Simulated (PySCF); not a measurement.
C₂H₂F₂, charge +1, doublet, at the geometry optimised at the base level (a state made from the parent by changing its charge; the spin is typed, not shown lowest). Base run: PySCF with PBE/STO-3G, frequencies.

The PySCF input:
```python
from pyscf import gto, scf, dft
from pyscf.hessian import thermo

mol = gto.Mole()
mol.atom = '''
    C     1.45129162   -0.12510691   -0.18452960
    C     0.00532201   -0.00045878   -0.00067669
    F    -0.81113328   -1.06942716    0.03713943
    F    -0.60283370    1.19131654    0.14264440
    H     2.08216787    0.79584884   -0.20824964
    H     1.90385317   -1.13945915   -0.29856710
'''
mol.basis = 'sto-3g'
mol.charge = 1
mol.spin = 1
mol.verbose = 3
mol.build()

mf = dft.UKS(mol)
mf.xc = 'pbe'
mf.kernel()
hess = mf.Hessian().kernel()
freq = thermo.harmonic_analysis(mf.mol, hess)
print('frequencies / cm-1', freq['freq_wavenumber'].round(1))
th = thermo.thermo(mf, freq['freq_au'], 298.15, 101325)
thermo.dump_thermo(mf.mol, th)
```

The base run was repeated with changes; each row names its change, and settings that it needs were set with it.

| change | lowest frequency (cm⁻¹, imaginary negative) | highest frequency (cm⁻¹) | ZPE (kcal/mol) | G - E (kcal/mol) | S (cal/mol/K) | symmetry number |
|---|---|---|---|---|---|---|
| base | 366 | 3443 | 22.13 | 5.53 | 66.4 | 2 |
| isotope = D at atom 5 | 314 | 3365 | 20.22 | - | - | - |
| pressure (Pa) = 100 | 366 | 3443 | 22.13 | 1.43 | 80.1 | 2 |
| geometry = optimised, then displaced by 0.05 Å | -956 | 4348 | 21.57 | 4.78 | 65.5 | 1 |
| geometry = the start, not optimised at this level | -318 | 3670 | 22.67 | 6.04 | 66.6 | 2 |
| grids.level = 1 | 312 | 3443 | 21.86 | 5.18 | 67.0 | 2 |
| temperature (K) = 1500 | 366 | 3443 | 22.13 | -99.55 | 102.5 | 2 |
| temperature (K) = 600 | 366 | 3443 | 22.13 | -16.57 | 79.3 | 2 |
| rotations projected out = off | -19 | 3443 | 22.25 | 3.59 | 76.9 | 2 |

Harmonic values, unscaled, for an ideal gas; the base geometry was optimised at the base level, and rows that don't name a geometry use it.

Open shells are given as the SCF converged; they aren't shown to be the lowest states, and a large step between rows can be another state.
